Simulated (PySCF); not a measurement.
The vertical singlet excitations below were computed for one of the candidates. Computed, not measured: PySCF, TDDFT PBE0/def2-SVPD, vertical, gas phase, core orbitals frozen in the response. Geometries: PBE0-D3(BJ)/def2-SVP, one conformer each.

```csv
state,E (eV),λ (nm),f
S1,6.37,194.6,0.0081
S2,6.70,185.0,0.0034
S3,7.19,172.5,0.0050
S4,7.19,172.4,0.061
S5,7.35,168.6,0.022
S6,7.37,168.2,0.011
S7,7.45,166.3,0.0032
S8,7.49,165.5,0.0040
S9,7.68,161.5,0.057
S10,7.72,160.6,0.087
```

Orbital energies (eV): HOMO-3 -8.46, HOMO-2 -8.27, HOMO-1 -8.05, HOMO -7.42, LUMO 0.26, LUMO+1 0.37, LUMO+2 0.84.

Task: Which structure fits?
A. `COB(C1C[SiH2]C1)OC`
B. `C=C(/C=C/F)CB(O)O`
C. `C=C[C@@H]1COBO[C@H]1F`
D. `F[C@@H]1C[C@@H]1B1OCCO1`

Result: A. Its S1 lies at 6.37 eV; the nearest of the others has S1 at 7.08 eV. S1 is HOMO→LUMO (75%), HOMO→LUMO+1 (22%). Löwdin shares by element: HOMO carbon 50% or more, silicon 16% (atoms not listed hold the other 34%); LUMO silicon 19%, boron 12%, carbon 10% or more, hydrogen 7% or more (atoms not listed hold the other 53%). At the same level the other candidates give, for their lowest levels:
- `C=C[C@@H]1COBO[C@H]1F`: 7.08 eV (f 0.136); 7.25 eV (f 0.028); 7.36 eV (f 0.003); 7.49 eV (f 0.020); 7.64 eV (f 0.132); T1 4.32 eV; HOMO -7.96, LUMO -0.30 eV
- `C=C(/C=C/F)CB(O)O`: 5.57 eV (f 0.047); 5.64 eV (f 0.474); 6.43 eV (f 0.005); 6.54 eV (f 0.006); 6.69 eV (f 0.007); T1 3.11 eV; HOMO -6.52, LUMO -0.72 eV
- `F[C@@H]1C[C@@H]1B1OCCO1`: 7.14 eV (f 0.000); 7.60 eV (f 0.005); 7.68 eV (f 0.040); 7.79 eV (f 0.059); 7.94 eV (f 0.002); T1 6.90 eV; HOMO -8.00, LUMO 0.40 eV

Shape of the structure used: `[CH3:1][O:2][B:3]([O:4][CH3:5])[CH:6]1[CH2:7][SiH2:8][CH2:9]1`: C1–O2–B3–O4 -179°, O2–B3–O4–C5 0°, O2–B3–C6–C7 -70°.
Triplets come from the Tamm–Dancoff approximation.


Cost: 4 timed runs behind this (TDDFT PBE0/def2-SVPD; inputs of 17 to 22 atoms) needed 1.8 to 17 min of wall time each, on one thread of Arm Neoverse N1 or Arm Neoverse V2. The hosts were shared, so the times are rough.
